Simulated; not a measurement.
`B[SiH2][SiH2]O` + `C=[N][SnH2][CH3]` → `[CH3][SnH2][SiH2]O` + `B[SiH2]N=C`  (redistribution)

Gas-phase electronic energies from the program, PBE0-D4/def2-TZVP geometries. CCSD(T)/CBS is the MP2 limit (def2-TZVPP, def2-QZVPP) plus CCSD(T) − MP2 in def2-TZVPP, frozen cores. Functionals use def2-TZVPP. def2 core potentials past Kr. For Sn outer-core shells are correlated without core-valence functions, which leaves a few kJ/mol of doubt a bond. One conformer a species, not always the lowest.

CCSD(T)/CBS gives -50.0 kJ/mol.

Task: Another level gave -50.9 kJ/mol. Which?
A. r2SCAN-D4/def2-TZVPP
B. ωB97X-V/def2-TZVPP
C. ωB97M-V/def2-TZVPP
D. PBE-D4/def2-TZVPP

Result: B. ωB97X-V -50.9, ωB97M-V -55.9, PBE-D4 -41.6, r2SCAN-D4 -46.7 kJ/mol.

Largest T1 diagnostic among the species: 0.014.

In def2-TZVPP, CCSD(T) changes the Hartree–Fock value by +16.8 kJ/mol (the triples alone add +3.9 kJ/mol) and MP2 changes it by +12.1 kJ/mol. From PBE to PBE0 (25 % exact exchange), in def2-TZVPP and without D4, ΔE moves by −7.0 kJ/mol.

CCSD(T)/CBS has its own doubt, a few kJ/mol and more with outer-core shells, so smaller differences from it don't rank the levels.

Wall times of runs on species here (10 to 12 atoms): PBE-D4/def2-TZVPP single point (4 runs), 2 to 4.1 s each; CCSD(T)/def2-TZVPP single point (4 runs), 60 s to 10 min each. They ran on 2 to 4 threads of various AMD EPYC and Arm Neoverse processors. The hosts were shared, so the times are rough. The program was a development build.
